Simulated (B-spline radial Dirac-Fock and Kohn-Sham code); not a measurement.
## Atomic SCF run for Ra

ΔSCF core binding energies without Breit or QED terms, calculated with a radial finite-basis atomic code.

Input (task.json):

```json
{"items": [{"Z": 88, "q": 0, "cfg": [[1, 0, 2], [2, 0, 2], [2, 1, 6], [3, 0, 2], [3, 1, 6], [3, 2, 10], [4, 0, 2], [4, 1, 6], [4, 2, 10], [4, 3, 14], [5, 0, 2], [5, 1, 6], [5, 2, 10], [6, 0, 2], [6, 1, 6], [7, 0, 2]], "A": 226, "rrms": 5.7211, "do": "settings", "holes": ["K", "L3", "M5"],
  "settings": [{"rel": "nr", "method": "hf", "nuc": "fermi", "radius_factor": 1.0, "rmax": 45.0, "h": 0.3, "order": 8, "points": 10, "c_factor": 1.0, "maxit": 60, "damp": 0.5, "ndamp": 3, "tol": 1e-08}]}]}
```

Command: `python xray2_run.py task.json out`

Ground-state iterations:

```
iter   energy (Ha)        error
   1   -23090.81844295  3.80e+00
   2   -23093.22343805  3.53e-01
   3   -23094.25849819  5.90e-02
   4   -23094.29814567  1.84e-02
   5   -23094.30263698  6.07e-03
   6   -23094.30327346  1.87e-03
   7   -23094.30337396  5.27e-04
   8   -23094.30339191  7.16e-05
   9   -23094.30339230  2.52e-05
  10   -23094.30339235  4.99e-06
  11   -23094.30339236  7.04e-07
```

The ground state converged in 11 iterations, with total energy -23094.30339 Ha, virial ratio 2.00000 and highest orbital energy -4.05 eV. ΔSCF binding energies: K (1s) 92132.2 eV, L3 (2p3/2) 15369.5 eV, M5 (3d5/2) 3209.6 eV.
